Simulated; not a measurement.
Values are calculated unless marked as measured or tabulated.
Bk I, configuration [Rn] 5f9 7s2 (the NIST ground configuration).

Code: a radial shooting solver on a logarithmic mesh with Libxc functionals. Model: scalar-relativistic Kohn-Sham, exchange-only LDA, spin-polarised, spherical densities, point nucleus; open shells are filled with parallel spins first (spin-orbit coupling, left out, can overturn this in heavy ions).

Energy parts (hartree):
| part | energy |
|---|---|
| total | -32051.5265 |
| kinetic | 38711.7677 |
| electron-nucleus | -82107.5813 |
| Hartree | 11838.6715 |
| exchange | -494.3844 |

Orbitals (lengths in bohr, moments of r in powers of bohr):
[
 {"orbital": "1s down", "occ.": "1", "eigenvalue (hartree)": "-4860.909", "<r^2>": "0.0002240"},
 {"orbital": "1s up", "occ.": "1", "eigenvalue (hartree)": "-4860.909", "<r^2>": "0.0002240"},
 {"orbital": "2s up", "occ.": "1", "eigenvalue (hartree)": "-927.6851", "<r^2>": "0.003325"},
 {"orbital": "2s down", "occ.": "1", "eigenvalue (hartree)": "-927.6838", "<r^2>": "0.003325"},
 {"orbital": "2p up", "occ.": "3", "eigenvalue (hartree)": "-754.5373", "<r^2>": "0.003070"},
 {"orbital": "2p down", "occ.": "3", "eigenvalue (hartree)": "-754.5361", "<r^2>": "0.003070"},
 {"orbital": "3s up", "occ.": "1", "eigenvalue (hartree)": "-238.0726", "<r^2>": "0.02133"},
 {"orbital": "3s down", "occ.": "1", "eigenvalue (hartree)": "-238.0508", "<r^2>": "0.02133"},
 {"orbital": "3p up", "occ.": "3", "eigenvalue (hartree)": "-190.6648", "<r^2>": "0.02342"},
 {"orbital": "3p down", "occ.": "3", "eigenvalue (hartree)": "-190.6419", "<r^2>": "0.02342"},
 {"orbital": "3d up", "occ.": "5", "eigenvalue (hartree)": "-153.0910", "<r^2>": "0.01959"},
 {"orbital": "3d down", "occ.": "5", "eigenvalue (hartree)": "-153.0724", "<r^2>": "0.01959"},
 {"orbital": "4s up", "occ.": "1", "eigenvalue (hartree)": "-62.40904", "<r^2>": "0.09735"},
 {"orbital": "4s down", "occ.": "1", "eigenvalue (hartree)": "-62.39260", "<r^2>": "0.09735"},
 {"orbital": "4p up", "occ.": "3", "eigenvalue (hartree)": "-46.97319", "<r^2>": "0.1155"},
 {"orbital": "4p down", "occ.": "3", "eigenvalue (hartree)": "-46.95785", "<r^2>": "0.1155"},
 {"orbital": "4d up", "occ.": "5", "eigenvalue (hartree)": "-32.69035", "<r^2>": "0.1252"},
 {"orbital": "4d down", "occ.": "5", "eigenvalue (hartree)": "-32.67338", "<r^2>": "0.1252"},
 {"orbital": "4f up", "occ.": "7", "eigenvalue (hartree)": "-17.96330", "<r^2>": "0.1204"},
 {"orbital": "4f down", "occ.": "7", "eigenvalue (hartree)": "-17.93970", "<r^2>": "0.1203"},
 {"orbital": "5s up", "occ.": "1", "eigenvalue (hartree)": "-14.15708", "<r^2>": "0.4034"},
 {"orbital": "5s down", "occ.": "1", "eigenvalue (hartree)": "-14.08166", "<r^2>": "0.4021"},
 {"orbital": "5p up", "occ.": "3", "eigenvalue (hartree)": "-9.25802", "<r^2>": "0.5194"},
 {"orbital": "5p down", "occ.": "3", "eigenvalue (hartree)": "-9.16320", "<r^2>": "0.5173"},
 {"orbital": "5d up", "occ.": "5", "eigenvalue (hartree)": "-4.45610", "<r^2>": "0.7095"},
 {"orbital": "5d down", "occ.": "5", "eigenvalue (hartree)": "-4.34489", "<r^2>": "0.7068"},
 {"orbital": "6s up", "occ.": "1", "eigenvalue (hartree)": "-2.01013", "<r^2>": "1.960"},
 {"orbital": "6s down", "occ.": "1", "eigenvalue (hartree)": "-1.90259", "<r^2>": "1.991"},
 {"orbital": "6p up", "occ.": "3", "eigenvalue (hartree)": "-0.86977", "<r^2>": "3.187"},
 {"orbital": "6p down", "occ.": "3", "eigenvalue (hartree)": "-0.78974", "<r^2>": "3.316"},
 {"orbital": "5f up", "occ.": "7", "eigenvalue (hartree)": "-0.13583", "<r^2>": "1.935"},
 {"orbital": "7s up", "occ.": "1", "eigenvalue (hartree)": "-0.12640", "<r^2>": "17.94"},
 {"orbital": "7s down", "occ.": "1", "eigenvalue (hartree)": "-0.11494", "<r^2>": "19.65"},
 {"orbital": "5f down", "occ.": "2", "eigenvalue (hartree)": "-0.02838", "<r^2>": "2.342"},
 {"orbital": "6d up", "occ.": "0", "eigenvalue (hartree)": "-0.01643", "<r^2>": "20.17"},
 {"orbital": "7p up", "occ.": "0", "eigenvalue (hartree)": "-0.01552", "<r^2>": "58.72"},
 {"orbital": "7p down", "occ.": "0", "eigenvalue (hartree)": "-0.01523", "<r^2>": "63.73"},
 {"orbital": "6d down", "occ.": "0", "eigenvalue (hartree)": "-0.00021", "<r^2>": "52.05"}
]

The highest occupied level is 5f down at -0.772 eV. For comparison, the ionisation energy in NIST's Atomic Spectra Database is 6.198 eV (measured). In exact Kohn-Sham theory the highest level is minus the ionisation energy, but local and semilocal functionals leave it too shallow, through self-interaction and a potential that decays too fast; potentials with the right tail come closer.

Run time: the calculation behind this took 0.56 s (wall time) on one thread (processor not recorded).
